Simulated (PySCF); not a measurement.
Order these species by their calculated properties.

All species are isolated and taken at one optimised geometry, non-relativistic unless stated. Electronic properties by PySCF.

Dipoles, sizes and rotational constants follow the conformer. The torsions of the flexible species, by atom-mapped SMILES:
- `[CH3:1][CH2:2][SiH2:3][CH2:4][N:5]([SiH3:6])[SiH3:7]`: C1–C2–Si3–C4 -174°, C2–Si3–C4–N5 -175°, Si3–C4–N5–Si6 -82°
- `[CH2:1]=[CH:2][CH2:3][C@H:4]1[CH2:5][NH:6]1`: C1–C2–C3–C4 122°, C2–C3–C4–C5 82°
- `[CH:1]#[C:2][c:3]1[cH:4][p:5][c:6]([C:7](=[O:8])[O:9][CH3:10])[o:11]1`: P5–C6–C7–O8 0°, C6–C7–O9–C10 180°
- `[CH2:1]=[C:2]([F:3])[c:4]1[cH:5][cH:6][cH:7][c:8]([F:9])[cH:10]1`: C1–C2–C4–C5 180°
- `[CH2:1]=[CH:2][CH2:3][CH2:4][SiH2:5][NH:6][SiH3:7]`: C1–C2–C3–C4 -119°, C2–C3–C4–Si5 180°, C3–C4–Si5–N6 180°, C4–Si5–N6–Si7 -175°
- `[CH3:1][NH:2][SiH2:3][C@@H:4]([SiH3:5])[SiH2:6][CH3:7]`: C1–N2–Si3–C4 -177°, N2–Si3–C4–Si5 54°, Si3–C4–Si6–C7 -63°
- `[CH3:1][Si:2]([CH3:3])([CH3:4])[O:5][c:6]1[cH:7][cH:8][o:9][cH:10]1`: C1–Si2–O5–C6 180°, Si2–O5–C6–C7 0°

The conformers of `C#C[C@@H](C[SiH2]O)CC(C)=O` aren't listed.

**Question.** Rank by dipole moment, lowest first (PBE0/pcSseg-1 at GFN2-xTB geometries).
A. `C#CC1=CP=C(C(=O)OC)O1`
B. `C=C1C=C(C)C(C#N)=C1`
C. `CC[SiH2]CN([SiH3])[SiH3]`
D. `C=CC[C@@H]1NC1`
E. `N#CC1=CC=CC12CC2`

**Answer.** C (1.07 D), D (1.52 D), A (2.67 D), E (4.46 D), B (4.80 D).

**Question.** By how much do the two ends of that ranking differ?

**Answer.** By 3.73 D, between `C=C1C=C(C)C(C#N)=C1` and `CC[SiH2]CN([SiH3])[SiH3]`.

**Question.** Rank by HOMO–LUMO gap, lowest first (PBE0/pcSseg-1 at GFN2-xTB geometries).
A. `C=CCC[SiH2]N[SiH3]`
B. `N#CC1=CC=CC12CC2`
C. `C#Cc1oc(pc1)C(OC)=O`
D. `C=C(F)c1cccc(F)c1`
E. `CC[SiH2]CN([SiH3])[SiH3]`
F. `C=C1C=C(C(=C1)C#N)C`
G. `CN[SiH2][C@@H]([SiH3])[SiH2]C`
H. `C#C[C@@H](C[SiH2]O)CC(C)=O`

**Answer.** F (4.23 eV), C (4.76 eV), B (5.03 eV), D (5.50 eV), E (6.62 eV), H (6.74 eV), G (7.26 eV), A (7.49 eV).

**Question.** Rank by smallest rotational constant, lowest first (GFN2-xTB).
A. `C[Si](C)(C)Oc1ccoc1`
B. `C#Cc1cpc(C(=O)OC)o1`
C. `C1C=C(C#N)C2(CC2)C=1`
D. `C=C(F)c1cccc(F)c1`
E. `C=C1C=C(C)C(C#N)=C1`

**Answer.** B (0.469 GHz), A (0.601 GHz), D (0.676 GHz), E (0.919 GHz), C (1.136 GHz).

**Question.** By how much do the two ends of that ranking differ?

**Answer.** By 0.667 GHz, between `N#CC1=CC=CC12CC2` and `C#Cc1cpc(C(=O)OC)o1`.

**Question.** Rank by HOMO energy, highest first (PBE0/pcSseg-1 at GFN2-xTB geometries).
A. `CC[SiH2]CN([SiH3])[SiH3]`
B. `C=CCC[SiH2]N[SiH3]`
C. `[C@@H](C[SiH2]O)(C#C)CC(=O)C`
D. `CN[SiH2][C@@H]([SiH3])[SiH2]C`
E. `C[Si](C)(C)Oc1ccoc1`
F. `C#CC1=CP=C(C(=O)OC)O1`

**Answer.** E (-6.18 eV), A (-6.51 eV), D (-6.71 eV), F (-7.07 eV), B (-7.26 eV), C (-7.81 eV).

**Question.** Give the two extremes of that set in hartree.

**Answer.** `C#C[C@@H](C[SiH2]O)CC(C)=O`: -0.287 Eh; `C[Si](C)(C)Oc1ccoc1`: -0.227 Eh.

Timing: 10 timed runs behind this (PBE0/pcSseg-1 NMR shielding; inputs of 15 to 22 atoms) took 15 s to 3.4 min of wall time each (median 42 s), on one thread of various Arm Neoverse and Intel Xeon processors (where recorded). Some hosts were shared with other jobs, which can slow a run.
